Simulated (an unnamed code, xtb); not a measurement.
One start relaxed at several levels (xtb for GFN2-xTB, else the unnamed code in def2-TZVP; correlated levels with the program's default frozen cores; the unnamed code runs restricted): [BH2]+ (intended: bonds B1–H2, B1–H3), all coordinates scaled by 0.88.

```xyz
3

B      0.0015    -0.0001    -0.0009
H      0.0641    -0.7528     0.7063
H     -0.0657     0.7528    -0.7055
```
Charge +1, spin multiplicity 1.

Bonds are judged by distance (1.2 times the sum of covalent radii, 1.32 for bridging hydrogen, 1.5 where pieces are held stiffly; atoms across a flat four-ring of two O, N, S or halogen bridges, and doubly bridged s-block atoms, are not joined).

```tsv
level	first stationary point	lowering from it (kcal/mol)	final structure	point group	B–H bonds (Å)	lowest mode (cm⁻¹)	rough cost (core-s, shared machine)
GFN2-xTB	minimum	0.0	same bonds	D∞h	1.175	384	-
HF	minimum	0.0	same bonds	D∞h	1.167	1044	3
MP2	minimum	0.0	same bonds	D∞h	1.173	1014	6
CCSD(T)	minimum	0.0	same bonds	D∞h	___	___	20
```

Task: Estimate the withheld CCSD(T) entries.

Result: 
- CCSD(T), B–H bonds (Å): 1.177
- CCSD(T), lowest mode (cm⁻¹): 1002
